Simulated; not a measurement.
The aim was a calculation of C₂H₆ClGe, charge +1, singlet, at a GFN2-xTB geometry (a state made from the parent by changing its charge) with B3LYP/3-21G.

Here is a job for the program.
Input:
```yaml
crystal:
  periodic: [false, false, false]
  atoms:
    - {symbol: C, position_ang: [-1.61983104, -1.34966881, 0.28759871]}
    - {symbol: Ge, position_ang: [0.03645847, -0.26158387, 0.06499447]}
    - {symbol: C, position_ang: [1.92849915, -0.85963038, 0.26358583]}
    - {symbol: Cl, position_ang: [-0.23977376, 1.71698191, -0.42805460]}
    - {symbol: H, position_ang: [-1.58949642, -1.87893418, 1.24142083]}
    - {symbol: H, position_ang: [-1.67573651, -2.08521378, -0.51753591]}
    - {symbol: H, position_ang: [-2.48749266, -0.68919180, 0.24763680]}
    - {symbol: H, position_ang: [2.59070208, -0.06829497, -0.09135208]}
    - {symbol: H, position_ang: [2.12909161, -1.06527454, 1.31715606]}
    - {symbol: H, position_ang: [2.09040585, -1.77530393, -0.30732777]}
basis:
  gaussian:
  orbitals: 3-21G.json
hamiltonian:
  xc: b3lyp
total_charge: 1
```
The basis file holds 3-21G in the JSON format of the Basis Set Exchange.

What the program printed (banner, timings and long lists left out):

```
Error: YAML parse error: error: line 15 column 11: `gaussian:` is empty; name the basis at `orbitals`, or remove the key
  --> <input>:15:11
   |
13 |     - {symbol: H, position_ang: [2.09040585, -1.77530393, -0.30732777]}
14 | basis:
15 |   gaussian:
   |           ^ `gaussian:` is empty; name the basis at `orbitals`, or remove the key
16 |   orbitals: 3-21G.json
17 | hamiltonian:
   |
```

Question: Find the mistake and give the fix.

Answer: The block under gaussian lost its indent. The program stops before any SCF cycle: `Error: YAML parse error: error: line 15 column 11: 'gaussian:' is empty; name the basis at 'orbitals', or remove the key`. Mend: indent orbitals under gaussian.
Input:
```diff
   gaussian:
-  orbitals: 3-21G.json
+    orbitals: 3-21G.json
 hamiltonian:
```
The mended run converges to -2604.17807 Eh.
